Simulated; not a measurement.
Values are calculated unless marked as measured or tabulated.
Ca+, 19 electrons, occupied as [Ne] 3s2 3p5 4s1 5s1 (not the ground configuration).

Level of theory: scalar-relativistic Kohn-Sham, BLYP, spin-polarised, spherical densities, point nucleus; open shells are filled with parallel spins first (a radial shooting solver on a logarithmic mesh with Libxc functionals).

Energy parts (hartree):
part                       energy
total                  -679.03154
kinetic                 683.73450
electron-nucleus      -1600.22709
Hartree                 273.07157
exchange-correlation    -35.61052

Orbitals (lengths in bohr, moments of r in powers of bohr; r(90%) holds 90 % of the orbital's charge):
| orbital | occ. | eigenvalue (hartree) | <r^2> | r(90%) | <r> |
|---|---|---|---|---|---|
| 1s up | 1 | -146.0107 | 0.007942 | 0.137 | 0.07684 |
| 1s down | 1 | -145.9969 | 0.007941 | 0.137 | 0.07684 |
| 2s up | 1 | -16.00013 | 0.1572 | 0.567 | 0.3643 |
| 2s down | 1 | -15.98833 | 0.1571 | 0.567 | 0.3642 |
| 2p up | 3 | -13.08739 | 0.1328 | 0.540 | 0.3275 |
| 2p down | 3 | -13.07128 | 0.1327 | 0.540 | 0.3275 |
| 3s up | 1 | -2.41247 | 1.461 | 1.68 | 1.127 |
| 3s down | 1 | -2.35419 | 1.471 | 1.69 | 1.131 |
| 3p up | 3 | -1.69407 | 1.730 | 1.86 | 1.216 |
| 3p down | 2 | -1.63849 | 1.747 | 1.87 | 1.221 |
| 4s up | 1 | -0.49919 | 10.73 | 4.47 | 3.081 |
| 4p up | 0 | -0.34826 | 15.12 | 5.40 | 3.638 |
| 5s up | 1 | -0.17694 | 52.48 | 9.60 | 6.881 |

The highest occupied level is 5s up at -4.815 eV. The configuration is held as typed, so some empty levels lie below it. The density falls to 0.001 e/bohr^3 at r = 4.08 bohr. Summed over all electrons, <r^2> = 75.96 bohr^2, which gives a Langevin (diamagnetic) susceptibility term of -60.2 x 10^-6 cm^3/mol.

The calculation behind this needed 0.22 s on one thread (processor not recorded).
